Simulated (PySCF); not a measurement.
Geometry:
```json
{"atom": "Zr1", "x (Å)": "-0.019", "y (Å)": "0.198", "z (Å)": "-1.441"}
{"atom": "C2", "x (Å)": "0.422", "y (Å)": "-0.780", "z (Å)": "0.826"}
{"atom": "C3", "x (Å)": "1.169", "y (Å)": "-1.989", "z (Å)": "0.916"}
{"atom": "N4", "x (Å)": "1.776", "y (Å)": "-2.973", "z (Å)": "1.000"}
{"atom": "C5", "x (Å)": "-0.995", "y (Å)": "-0.681", "z (Å)": "0.706"}
{"atom": "C6", "x (Å)": "-1.320", "y (Å)": "0.688", "z (Å)": "0.646"}
{"atom": "C7", "x (Å)": "-0.117", "y (Å)": "1.439", "z (Å)": "0.739"}
{"atom": "C8", "x (Å)": "0.960", "y (Å)": "0.540", "z (Å)": "0.855"}
{"atom": "H9", "x (Å)": "-1.684", "y (Å)": "-1.522", "z (Å)": "0.654"}
{"atom": "H10", "x (Å)": "-2.321", "y (Å)": "1.102", "z (Å)": "0.530"}
{"atom": "H11", "x (Å)": "-0.040", "y (Å)": "2.525", "z (Å)": "0.706"}
{"atom": "H12", "x (Å)": "2.017", "y (Å)": "0.788", "z (Å)": "0.937"}
{"atom": "Cl13", "x (Å)": "2.209", "y (Å)": "0.202", "z (Å)": "-2.170"}
{"atom": "Cl14", "x (Å)": "-1.044", "y (Å)": "2.054", "z (Å)": "-2.440"}
{"atom": "Cl15", "x (Å)": "-1.044", "y (Å)": "-1.668", "z (Å)": "-2.419"}
```

[PySCF 2.14: PBE0-D3(BJ)/def2-SVP structure; shieldings: GIAO KT2/pcSseg-1 (def2-TZVP on Zr); no solvent; scalar relativity only through the core potential; one conformer; rapidly exchanging positions averaged]

Scale: $^{13}$C (183.22 ppm), $^{1}$H (31.18 ppm) vs TMS; $^{15}$N (264.30 ppm) against NH3; $^{35}$Cl (942.74 ppm) against HCl (reference shieldings calculated alike).

```json
{"atoms": "C5/C8", "nucleus": "$^{13}$C", "count": "2", "δ (ppm)": "116.0"}
{"atoms": "C6/C7", "nucleus": "$^{13}$C", "count": "2", "δ (ppm)": "111.3"}
{"atoms": "Cl13/Cl14/Cl15", "nucleus": "$^{35}$Cl", "count": "3", "δ (ppm)": "537"}
{"atoms": "C3", "nucleus": "$^{13}$C", "count": "1", "δ (ppm)": "107.8"}
{"atoms": "H10/H11", "nucleus": "$^{1}$H", "count": "2", "δ (ppm)": "?"}
{"atoms": "C2", "nucleus": "$^{13}$C", "count": "1", "δ (ppm)": "94.6"}
{"atoms": "H9/H12", "nucleus": "$^{1}$H", "count": "2", "δ (ppm)": "?"}
{"atoms": "N4", "nucleus": "$^{15}$N", "count": "1", "δ (ppm)": "311.7"}
```

Question: Estimate the values marked ?.

Answer: 
- H9/H12: 6.77 ppm, hydrogen on a carbon bonded to 2 C, Zr
- H10/H11: 6.37 ppm, hydrogen on a carbon bonded to 2 C, Zr

Zr is described by an effective core potential, so it has no shielding of its own here; spin–orbit effects on the atoms bonded to it, which can be large, are absent, and the values of these neighbours are rough. Shifts are as computed, not scaled to solution data. Of 1309 compounds with measured shifts, 239 miss one by over three times the rms of a fit or turn the order of signals round; such compounds aren't used in these exercises. The averaged Cl atoms aren't alike in the static structure (σ from 390 to 416 ppm); the average presumes fast exchange among these sites. Experimental scales use liquid or dissolved standards, which lie at an offset from isolated NH3 (liquid NH3: subtract about 20 ppm). Unscaled 15N shifts of sp2 nitrogen come out 20 to 40 ppm too high even then.

Run time: the KT2/pcSseg-1 Zr:def2-TZVP NMR shielding run behind this (15 atoms in its input) took 1.7 min of wall time on one thread of Arm Neoverse V1, with a peak memory of 1.3 GiB. The host was shared, so the time is rough.
